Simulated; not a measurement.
Results of a calculation; reference values are marked as such.
Problem. Isoelectronic series with 30 electrons, all held in the configuration [Ar] 3d10 4s2, which need not be the ground one along the series. Code: a radial shooting solver on a logarithmic mesh with Libxc functionals. Model: scalar-relativistic Kohn-Sham, PBE, spin-polarised, spherical densities, point nucleus. Total energies (hartree) and mean radii <r> (bohr):

| ion | E (hartree) | 4s | 3d |
|---|---|---|---|
| Zn | -1796.01877 | 2.655 | 0.9115 |
| Sr8+ | -3161.08548 | 1.200 | 0.4902 |
| Pd16+ | -4950.45445 | 0.8240 | 0.3496 |
| Xe24+ | -7179.21167 | 0.6305 | 0.2733 |
| Sm32+ | -9868.9462 | 0.5096 | 0.2246 |
| Yb40+ | -13048.2611 | 0.4257 | 0.1906 |
| Pt48+ | -16754.8910 | 0.3636 | 0.1654 |
| Rn56+ | -21039.3765 | 0.3152 | 0.1460 |
| Pu64+ | -25971.4856 | 0.2761 | 0.1305 |
| No72+ | -31652.2673 | 0.2435 | 0.1178 |
| Ds80+ | -38239.3419 | 0.2152 | 0.1073 |

Estimate the row of Og88+.

Solution. E (hartree) -46009.6174; 4s 0.1900; 3d 0.09831.

Run times: 12 timed runs behind this took 0.14 to 0.18 s of wall time each (median 0.15 s), on one thread (processor not recorded).
